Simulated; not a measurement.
Values are calculated unless marked as measured or tabulated.
Species: Lu IV. Configuration: [Kr] 4d10 4f14 5s2 5p5.5 6p0.5 (fractional occupations, a model configuration). Level of theory: Dirac Kohn-Sham, LDA (Slater exchange, Perdew-Wang correlation), spin-unpolarised, spherical densities, point nucleus; open shells fill j = l - 1/2 first (a radial shooting solver on a logarithmic mesh with Libxc functionals).

Radial electron density D(r) = 4 pi r^2 rho(r):

```
   r/bohr * D(r) (the largest magnitude, 128, reaches the edge; | marks zero)
 0.003759 |                 *
 0.004377 |                     *
 0.005095 |                        *
 0.005931 |                            *
 0.006905 |                                *
 0.008039 |                                    *
 0.009358 |                                       *
  0.01089 |                                         *
  0.01268 |                                          *
  0.01476 |                                         *
  0.01719 |                                        *
  0.02001 |                                      *
   0.0233 |                                     *
  0.02712 |                                     *
  0.03157 |                                      *
  0.03675 |                                          *
  0.04279 |                                               *
  0.04981 |                                                    *
  0.05799 |                                                      *
  0.06751 |                                                     *
  0.07859 |                                                 *
  0.09223 |                                           *
   0.1074 |                                         *
    0.125 |                                           *
   0.1455 |                                               *
   0.1694 |                                                 *
   0.1972 |                                             *
   0.2296 |                                    *
   0.2673 |                           *
   0.3111 |                       *
   0.3622 |                         *
   0.4217 |                            *
   0.4909 |                           *
   0.5715 |                       *
   0.6653 |                *
   0.7745 |           *
   0.9017 |        *
     1.05 |      *
    1.222 |    *
    1.423 |   *
    1.656 | *
    1.928 |*
    2.245 |*
    2.613 *
    3.042 *
    3.541 *
    4.123 *
    4.799 *
    5.587 *
    6.505 *
    7.572 *
```

D(r) has 4 maxima, at r = 0.0133, 0.0594, 0.165, 0.446 bohr, and minima at 0.0258, 0.107, 0.316 bohr, inside which lie 2.02, 11.10, 29.82 electrons.

Time and hardware: the calculation behind this took 0.26 s of wall time on one thread (processor not recorded).
